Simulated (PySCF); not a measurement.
## What settings do to a single point of La(Cp)(COT)

The sound run of La(Cp)(COT) (singlet) uses PySCF 2.14.0, RKS TPSS, La lcecp-1-SVP with ECP46, C def2-SVP, H def2-SVP; non-relativistic Hamiltonian with scalar-relativistic core potentials where named; density fitting; no spin-orbit coupling, grid (50, 194), threshold 1e-8 Eh and 55 cycles, at the relaxed geometry:

```xyz
27

La    0.0002    0.0000    0.0872
C     1.2130    0.0000    2.6727
C     0.3749    1.1535    2.6722
C    -0.9809    0.7128    2.6716
C    -0.9809   -0.7128    2.6716
C     0.3749   -1.1535    2.6722
H     2.3062    0.0000    2.7110
H     0.7126    2.1932    2.7104
H    -1.8655    1.3553    2.7087
H    -1.8655   -1.3553    2.7087
H     0.7126   -2.1932    2.7104
C     1.8626    0.0000   -1.9141
C     1.3171   -1.3172   -1.9140
C    -0.0001   -1.8627   -1.9140
C    -1.3173   -1.3172   -1.9137
C    -1.8627    0.0000   -1.9139
C    -1.3173    1.3172   -1.9137
C    -0.0001    1.8627   -1.9140
C     1.3171    1.3172   -1.9140
H     2.9580    0.0000   -1.8600
H     2.0917   -2.0918   -1.8600
H    -0.0001   -2.9581   -1.8598
H    -2.0919   -2.0918   -1.8597
H    -2.9581    0.0000   -1.8597
H    -2.0919    2.0918   -1.8597
H    -0.0001    2.9581   -1.8598
H     2.0917    2.0918   -1.8600
```

There La1 has a Mulliken charge of 0.71 e and the dipole about the centre of mass is 1.22 D. Each run below changes one thing and starts from free metal ions and neutral atoms unless it says otherwise; with 55 cycles, smearing, a level shift and second-order steps follow where DIIS fails, and their cycles count. Energy shifts count from the sound run. On f atoms grids over 110 angular points are at least (60, 302).

```csv
change,outcome,cycles,energy shift (eV),largest force component (eV/Å),charge on La1 (e),dipole about the centre of mass (D)
threshold 0.0001,converged,7,0.0000,0.01,0.71,1.21
"spin (2S) set to 12, limit 65 cycles",converged,13,27.53,3.89,-0.66,0.86
all coordinates × 0.94,converged,9,4.08,2.88,0.48,0.88
```

Problem. How does the run with this change end: grid (15, 26)?

Solution. outcome converged, cycles 10, energy shift (eV) 0.24, largest force component (eV/Å) 1.31, charge on La1 (e) 0.83, dipole about the centre of mass (D) 1.67.

Unsound on purpose, so not properties of the compound: grid (15, 26); spin (2S) set to 12, limit 65 cycles.

Forces carry noise of the integration grid, about 0.01 to 0.03 eV/Å.

No frequency check is given that shows the relaxed geometry to be a minimum.

Cost: 6 timed runs behind this (inputs of 27 atoms) needed 9.9 s to 2.7 min of wall time each (median 21 s), on 8 threads of Intel Xeon 6975P-C (Granite Rapids). The hosts were shared, so the times are rough.
